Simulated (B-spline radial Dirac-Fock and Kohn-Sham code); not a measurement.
Level of theory: configuration-average Dirac-Fock orbitals; a B-spline atomic structure program.

Q: This computed X-ray form factor belongs to an atom or ion in its tabulated ground configuration. Which?

| sin θ/λ (Å⁻¹) | f₀ |
| --- | --- |
| 0.2 | 66.847 |
| 0.25 | 63.603 |
| 0.7 | 38.754 |
| 0.8 | 35.142 |
| 1 | 29.079 |
| 1.1 | 26.532 |
| 1.2 | 24.291 |
| 2 | 14.948 |
| 3.5 | 8.075 |

A: Hg⁶⁺, with 74 electrons in [Xe] 4f14 5d6. f₀ tends to the number of electrons as s goes to zero, which the first rows give only roughly, and the rate of fall reflects the nuclear charge, 80.

Q: This computed X-ray form factor belongs to an atom or ion in its tabulated ground configuration. Which?

```csv
sin θ/λ (Å⁻¹),f₀
0.1,26.961
0.2,26.843
0.7,25.161
0.8,24.633
1,23.426
1.1,22.760
1.4,20.590
1.6,19.064
4,6.805
```

A: Bi⁵⁶⁺, with 27 electrons in [Ar] 3d9. f₀ tends to the number of electrons as s goes to zero, which the first rows give only roughly, and the rate of fall reflects the nuclear charge, 83.

Q: This computed X-ray form factor belongs to an atom or ion in its tabulated ground configuration. Which?

```csv
sin θ/λ (Å⁻¹),f₀
0.05,50.668
0.08,50.160
0.12,49.158
0.33,40.295
0.41,36.573
0.61,28.664
1.11,18.037
1.67,12.955
2.04,10.207
```

A: Nd⁹⁺, with 51 electrons in [Kr] 4d10 4f2 5s2 5p1. f₀ tends to the number of electrons as s goes to zero, which the first rows give only roughly, and the rate of fall reflects the nuclear charge, 60.

Q: This computed X-ray form factor belongs to an atom or ion in its tabulated ground configuration. Which?

| sin θ/λ (Å⁻¹) | f₀ |
| --- | --- |
| 0.07 | 6.999 |
| 0.1 | 6.999 |
| 0.18 | 6.996 |
| 0.26 | 6.991 |
| 0.44 | 6.974 |
| 0.63 | 6.946 |
| 1.07 | 6.847 |
| 1.53 | 6.692 |
| 2.19 | 6.391 |

A: Th⁸³⁺, with 7 electrons in [He] 2s2 2p3. f₀ tends to the number of electrons as s goes to zero, which the first rows give only roughly, and the rate of fall reflects the nuclear charge, 90.

Q: This computed X-ray form factor belongs to an atom or ion in its tabulated ground configuration. Which?

```
sin θ/λ (Å⁻¹)     f₀
         0.09  4.998
          0.1  4.997
         0.12  4.996
         0.26  4.982
         0.31  4.974
         0.45  4.945
         0.54  4.921
         2.87  3.381
         3.45  2.943
```

A: Ba⁵¹⁺, with 5 electrons in [He] 2s2 2p1. f₀ tends to the number of electrons as s goes to zero, which the first rows give only roughly, and the rate of fall reflects the nuclear charge, 56.
